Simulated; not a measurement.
Cu(PH3)(CN) (CH₃CuNP), relaxed as a singlet with RKS PBE-D4/def2-SVP, starting from the GFN2-xTB geometry. Force threshold 0.02 eV/Å.

Start:

```xyz
7

Cu   -0.1047   -0.3052    0.8164
P     0.1500    0.4828   -1.2623
H     1.3972    0.8436   -1.7370
H    -0.4946    1.6317   -1.6801
H    -0.2018   -0.2806   -2.3595
C    -0.3126   -0.9805    2.5757
N    -0.4335   -1.3917    3.6468
```

| step | energy (eV) | largest force component (eV/Å) | SCF passes |
| --- | --- | --- | --- |
| 1 | -56480.0321 | 3.475 | 26 |
| 2 | -56480.1633 | 0.748 | 31 |
| 3 | -56480.1775 | 0.104 | 31 |
| 4 | -56480.1780 | 0.010 | 32 |

Force components are those of the run's own axes.

End:

```xyz
7

Cu   -0.0992   -0.2998    0.7944
P     0.1489    0.4729   -1.2407
H     1.4538    0.8389   -1.6995
H    -0.5378    1.6658   -1.6315
H    -0.2280   -0.3435   -2.3536
C    -0.3053   -0.9581    2.5182
N    -0.4323   -1.3762    3.6125
```

By distances, no bond broke or formed. The bond that changes most is P2–H4, from 1.38 to 1.43 Å (atoms count from 1).

No frequencies were taken in this run, so the end may be a saddle point.

Run time 5.5 s (4 threads of Arm Neoverse V1 on a shared host).
